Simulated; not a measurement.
The numbers below are computed, except where a source is named.
Bk4+, 93 electrons, occupied as [Hg] 5f8 6p5 (not the ground configuration). Code: a radial shooting solver on a logarithmic mesh with Libxc functionals. Model: Dirac Kohn-Sham, PBE, spin-unpolarised, spherical densities, point nucleus; open shells are shared between the two j in proportion to 2j + 1.

Normalised radial functions P(r) = r R(r) (large component), r in bohr:

r,5d3/2
0.001941,0.0004
0.00299,0.0011
0.004642,0.0030
0.007208,0.0084
0.01119,0.0233
0.01738,0.0623
0.02698,0.1530
0.04189,0.3218
0.06453,0.5084
0.1002,0.4488
0.1556,-0.1623
0.2416,-0.7545
0.3751,-0.0801
0.5824,1.1712
0.9043,1.1085
1.393,0.3603
2.163,0.0375
3.358,0.0008
5.214,0.0000

5d3/2: eigenvalue -171.09 eV, 2 radial nodes at r = 0.142, 0.385 bohr, <r> = 0.773 bohr, 90 % of the charge inside 1.12 bohr.

Time and hardware: the calculation behind this needed 0.29 s (wall time) on one thread of Arm Neoverse N1. The host was shared, so the time is rough.
